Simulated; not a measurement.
`C[SiH](F)BS` + H–F → `FBS` + `C[SiH2]F`  (cleavage of the B–Si bond)

Computed with an electronic-structure code on PBE0-D4/def2-TZVP structures; ΔE is electronic, products minus reactants. CBS: MP2 limit from def2 TZ/QZ plus the TZ coupled-cluster correction, frozen cores. This one scheme is used for every species. Functionals use def2-TZVPP. Each species was taken in one conformer, which may not be the lowest.

`C[SiH](F)BS`:

Cartesian coordinates in Å:
```
C 0.979 -0.278 1.132
Si -0.582 0.528 0.511
F -1.766 0.176 1.545
B -1.116 -0.040 -1.339
S 0.033 -0.558 -2.571
H 1.838 0.021 0.524
H 0.905 -1.368 1.108
H 1.183 0.030 2.161
H -0.415 2.011 0.535
H -2.245 -0.026 -1.728
H 1.186 -0.498 -1.878
```

H–F:

Z-matrix (Å, degrees):
```
F
H 1 0.920
```

`FBS`:

```xyz
5

F    -1.284   -0.913   -0.844
B    -0.199   -0.297   -0.407
S    -0.295    0.558    1.168
H     0.799   -0.327   -1.062
H     0.979    0.979    1.146
```

`C[SiH2]F`:

Z-matrix (Å, degrees):
```
C
Si 1 1.853
H 1 1.094 2 110.1
H 1 1.092 2 111.0 3 -119.6
H 1 1.092 2 111.1 3 119.7
F 2 1.604 1 109.4 3 179.8
H 2 1.485 1 111.5 3 61.3
H 2 1.485 1 111.5 3 -61.7
```

Task: Is it downhill or uphill in electronic energy at CCSD(T)/CBS, and by how much? (An estimate is asked.)

Result: The calculation gave: Downhill: ΔE = -33.2 kcal/mol.

Task: What do these levels give: PBE-D4, B97M-V, ωB97X-V, B2PLYP, RPA@PBE/def2-TZVPP, CCSD/def2-TZVPP? (Best estimate.)

Result: the program gave: PBE-D4 -31.7, B97M-V -36.3, ωB97X-V -35.5, B2PLYP -37.2, RPA@PBE/def2-TZVPP -34.7, CCSD/def2-TZVPP -35.4 kcal/mol.

Task: What do rigid-rotor, harmonic-oscillator terms from PBE0-D4/def2-TZVP frequencies (298.15 K, 1 bar) make of the CCSD(T)/CBS value? (An estimate is asked.)

Result: the program gave: ΔZPE = +0.4 kcal/mol, ΔH = -33.9 kcal/mol, ΔS = 9 J/(mol·K), ΔG = -34.6 kcal/mol. Modes under 50 cm⁻¹ make the entropy rough.

Largest T1 diagnostic among the species: 0.014.

At CCSD(T), def2-SVP lies −6.1 kcal/mol from the extrapolated value and def2-TZVPP −1.2 kcal/mol. The D4 term adds +2.7 kcal/mol with B3LYP and +1.6 kcal/mol with PBE0; it sums over pairs of atoms, weighted by their polarisabilities, and B3LYP, whose exchange is more repulsive, gets the larger term.

B3LYP here is the variant with VWN-RPA as its local correlation; programs differ in this.

Wall-clock times of runs on species here (2 to 11 atoms): CCSD(T)/def2-SVP single point (4 runs), 0.15 to 5.5 s each on 2 to 4 threads; PBE-D4/def2-TZVPP single point (4 runs), 0.2 to 1.8 s each on 2 to 4 threads; wB97X-V/def2-TZVPP single point (4 runs), 0.4 to 5.5 s each on 2 to 4 threads; CCSD(T)/def2-TZVPP single point (4 runs), 0.25 to 40 s each on 2 to 4 threads, plus one NVIDIA H100 GPU for one of the runs; PBE0-D4/def2-TZVP relaxation (4 runs), 0.76 to 21 s each on 2 to 4 threads; PBE0-D4/def2-TZVP vibrational analysis (4 runs), 1.2 s to 2.2 min each on 2 to 4 threads. They ran on AMD EPYC 7R13 or Intel Xeon 6975P-C (where recorded). Some hosts and some GPUs were shared, and the program was a development build.
